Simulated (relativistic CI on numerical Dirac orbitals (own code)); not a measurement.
# Th68+: q coefficients and field-shift factors

Method of calculation: Dirac-Coulomb-Breit CI, KLI orbitals optimised for each configuration, derivatives by finite differences, unscaled Slater integrals, QED left out (own radial code, finite nucleus).

Configurations in the expansion (outside the closed core [Ne] 3s2): 3p⁶3d⁴, 3p⁵3d⁵, 3p⁴3d⁶, 3p⁶3d³4p, 3p⁶3d²4s², 3p⁶3d²4s4p. Levels of other configurations are missing.

With x = (α/α₀)² − 1 an excitation energy changes as ω = ω₀ + qx; K = 2q/ω₀ is the relative enhancement. Terms are leading LS components, so labels can repeat. The field-shift factor is F = δν/δ⟨r²⟩ for the transition from the lowest level.

Lowest level 3p⁶3d⁴ ³P0.

```csv
Level,ω₀ (cm⁻¹),q (cm⁻¹),K,F (GHz/fm²)
3p⁶3d⁴ ⁵D1,1382894,1.516e+06,2.19,91.2
3p⁶3d⁴ ³F4,1499114,1.488e+06,1.99,92.4
3p⁶3d⁴ ⁵D2,1551652,1.52e+06,1.96,93.8
3p⁶3d⁴ ³F3,1583650,1.514e+06,1.91,94.2
3p⁶3d⁴ ⁵D2,2849608,3.02e+06,2.12,183
3p⁶3d⁴ ⁵D0,2857875,3.038e+06,2.13,184
3p⁶3d⁴ ³H4,2880135,3.013e+06,2.09,184
3p⁶3d⁴ ⁵D3,2907961,3.027e+06,2.08,184
3p⁶3d⁴ ³H5,2931565,2.994e+06,2.04,184
3p⁶3d⁴ ¹I6,2955293,2.977e+06,2.01,184
3p⁶3d⁴ ³D1,3008551,3.038e+06,2.02,186
3p⁶3d⁴ ³F3,3023681,3.009e+06,1.99,185
3p⁶3d⁴ ³G4,3031304,3.005e+06,1.98,186
```

At this charge energies of transitions that change n are usually good to better than 1 %, and those within a shell (Δn = 0) to a few per cent.
